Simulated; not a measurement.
Saddle point of CH5Cl2NSi, closed shell (CH₅N ([CH3][NH2]) + SiCl₂ → CH₅Cl₂NSi ([CH3][NH][SiH]([Cl])[Cl]); bonds formed: Si1–H4; dative contacts that become bonds: Si1–N5; bonds broken: H4–N5), PBE0-D4/def2-TZVP structure:

| atom | x (Å) | y (Å) | z (Å) |
| --- | --- | --- | --- |
| Si1 | -0.3176 | -1.4855 | -0.4174 |
| Cl2 | 1.5535 | -2.1528 | 0.2056 |
| Cl3 | -0.3817 | -1.7804 | -2.4701 |
| H4 | -1.4396 | -0.4257 | 0.0395 |
| N5 | -0.3136 | 0.3494 | -0.3628 |
| C6 | 0.1952 | 1.0284 | 0.8154 |
| H7 | -0.2704 | 0.8942 | -1.2194 |
| H8 | 1.2809 | 1.1423 | 0.7743 |
| H9 | -0.0385 | 0.4216 | 1.6965 |
| H10 | -0.2683 | 2.0085 | 0.9384 |

Energies are electronic, without zero-point energy. Barriers and step energies count from the start structure reached by relaxing down the imaginary mode; all methods use the PBE0-D4 structures, on which another method's saddle can fall below an end. Computed with an electronic-structure code (basis: def2-TZVPP, with def2-QZVPP for the basis limit); correlated methods freeze the cores. B3LYP uses VWN-RPA correlation. Extrapolation: Hartree–Fock as exp(−7.88 √X), correlation as X^−2.97.

```json
{"method": "SPW92", "barrier (kJ/mol)": "151.3", "step energy (kJ/mol)": "-80.1"}
{"method": "PBE-D4", "barrier (kJ/mol)": "163.8", "step energy (kJ/mol)": "-80.1"}
{"method": "BLYP-D4", "barrier (kJ/mol)": "175.4", "step energy (kJ/mol)": "-79.1"}
{"method": "r2SCAN-D4", "barrier (kJ/mol)": "166.3", "step energy (kJ/mol)": "-104.2"}
{"method": "B97M-V", "barrier (kJ/mol)": "?", "step energy (kJ/mol)": "-99.2"}
{"method": "PBE0-D4", "barrier (kJ/mol)": "?", "step energy (kJ/mol)": "-94.1"}
{"method": "B3LYP-D4", "barrier (kJ/mol)": "189.1", "step energy (kJ/mol)": "-91.9"}
{"method": "r2SCAN0-D4", "barrier (kJ/mol)": "184.2", "step energy (kJ/mol)": "-108.6"}
{"method": "BHLYP-D4", "barrier (kJ/mol)": "212.5", "step energy (kJ/mol)": "-106.9"}
{"method": "CAM-B3LYP-D4", "barrier (kJ/mol)": "195.2", "step energy (kJ/mol)": "-102.9"}
{"method": "wB97X-V", "barrier (kJ/mol)": "195.6", "step energy (kJ/mol)": "-107.3"}
{"method": "wB97M-V", "barrier (kJ/mol)": "200.4", "step energy (kJ/mol)": "-91.4"}
{"method": "B2PLYP", "barrier (kJ/mol)": "?", "step energy (kJ/mol)": "-101.9"}
{"method": "PBE-QIDH", "barrier (kJ/mol)": "191.1", "step energy (kJ/mol)": "-109.0"}
{"method": "RPA on PBE", "barrier (kJ/mol)": "190.5", "step energy (kJ/mol)": "-94.2"}
{"method": "HF", "barrier (kJ/mol)": "250.5", "step energy (kJ/mol)": "-127.4"}
{"method": "MP2", "barrier (kJ/mol)": "184.7", "step energy (kJ/mol)": "-109.7"}
{"method": "CCSD", "barrier (kJ/mol)": "205.7", "step energy (kJ/mol)": "-104.7"}
{"method": "CCSD(T)", "barrier (kJ/mol)": "193.7", "step energy (kJ/mol)": "-100.4"}
```

Task: Fill in the withheld barriers. (Judge from chemistry; the value comes from the calculation.)

Result: The calculation gives: PBE0-D4 182.8; B97M-V 177.8; B2PLYP 188.0 kJ/mol. Each is the energy of the saddle less that of the start structure, by the same method.

For comparison, the barrier by CCSD(T) at an estimated basis limit (MP2 extrapolated from triple and quadruple zeta, plus CCSD(T) − MP2 in triple zeta) is 191.3 kJ/mol.

The T1 diagnostic stays at or below 0.013. The restricted Hartree–Fock reference is unstable towards an unrestricted one at one or more of these structures.

Losses and insertions of silylenes and their heavier kin drive the gas-phase chemistry of silicon and germanium vapour deposition.

Labels in which every atom is bracketed show which atoms are joined, not bond orders.

For scale, one of the runs: CCSD(T)/def2-TZVPP, 258 basis functions, launched by `dft run in.yaml --threads 8 --pin off --events-out ev --progress --plain --max-ram 19148MiB`. Time: 25 s of wall clock on 8 CPU threads of an AMD EPYC 9R45; the host was shared. Peak host memory: 5.6 GiB.
